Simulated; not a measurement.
Family: octahedral metal halide clusters. All species are isolated molecules in the gas phase. Each species was relaxed from one start; no search for lower structures was made at this level. Multiplicities of some members were assumed. In the def2 sets, heavy atoms carry core potentials.

The HOMO from two functionals at the same geometries (PBE-D3(BJ)/def2-SVP), both: PBE-D3(BJ)/def2-SVPD and B3LYP-D3(BJ)/def2-SVPD. B3LYP has the VWN-RPA correlation part, as in Gaussian.

```json
[
 {"species": "[Mo6Br14]2-", "PBE-D3(BJ)/def2-SVPD (eV)": "-0.42", "B3LYP-D3(BJ)/def2-SVPD (eV)": "-1.40"},
 {"species": "[W6Br14]2-", "PBE-D3(BJ)/def2-SVPD (eV)": "-0.23", "B3LYP-D3(BJ)/def2-SVPD (eV)": "-1.16"},
 {"species": "[Nb6Cl12(H2O)6]2+", "PBE-D3(BJ)/def2-SVPD (eV)": "-10.40", "B3LYP-D3(BJ)/def2-SVPD (eV)": "-10.91"},
 {"species": "[Ta6Cl12(H2O)6]2+", "PBE-D3(BJ)/def2-SVPD (eV)": "-10.12", "B3LYP-D3(BJ)/def2-SVPD (eV)": "-10.61"},
 {"species": "[Re6Se8(H2O)6]2+", "PBE-D3(BJ)/def2-SVPD (eV)": "-11.02", "B3LYP-D3(BJ)/def2-SVPD (eV)": "-11.77"}
]
```

Over these rows, drawn at random from the members with no instability flagged (it was tested for open shells, ions and some series alone), PBE minus B3LYP-D3(BJ): mean +0.73 eV, from +0.49 eV to +0.98 eV.
